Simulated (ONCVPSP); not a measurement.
# Pseudopotential generation for Pr: ONCV, LDA (Perdew-Zunger), scalar-relativistic.

| Item | Value |
| --- | --- |
| Element | Pr |
| Generator | ONCVPSP 4.0.1 |
| Type | optimised norm-conserving Vanderbilt (ONCV) |
| Functional | LDA (Perdew-Zunger) |
| Relativity | scalar-relativistic |
| Frozen core | [Xe] |
| Valence charge | 5 |
| Reference configuration | 4f3 6s1 6p1 |
| Partial waves | 6s: rc 2.85 bohr, ncon 4, nbas 8, qcut 2.4 1/bohr, 2 projectors, debl 0.7 Ha; 6p: rc 4.00 bohr, ncon 4, nbas 9, qcut 2 1/bohr, 2 projectors, debl 1.2 Ha; d scattering state at 0.25 Ha: rc 3.65 bohr, ncon 4, nbas 8, qcut 2.5 1/bohr, 1 projector; 4f: rc 1.85 bohr, ncon 3, nbas 8, qcut 9.2 1/bohr, 3 projectors, debl 2.8 Ha |
| Local potential | polynomial inside 1.30 bohr (lpopt 2, dvloc0 1 Ha) |
| Core correction | Teter function, fcfact 3.25, rcfact 1.45 |

All-electron outer shells of the reference configuration (LDA (Perdew-Zunger), scalar-relativistic, ld1.x):

| shell | level (eV) | outermost node (bohr) | outermost maximum (bohr) |
| --- | --- | --- | --- |
| 5p | -22.72 | 0.79 | 1.53 |
| 6s | -4.27 | 1.81 | 3.71 |
| 4f | -2.58 | – | 0.69 |
| 6p | -1.83 | 2.16 | 5.00 |

**Question.** Is a potential produced?

**Answer.** No. ONCVPSP 4.0.1 stopped with "optimize: ERROR ps0norm > uunorm, code will stop": the continuity conditions at rc already need more norm inside rc than the all-electron wave has, so norm conservation cannot be met. It happened in the s channel.

Timing: the ONCVPSP run behind this lasted 0.36 s of wall time on one thread (processor not recorded).
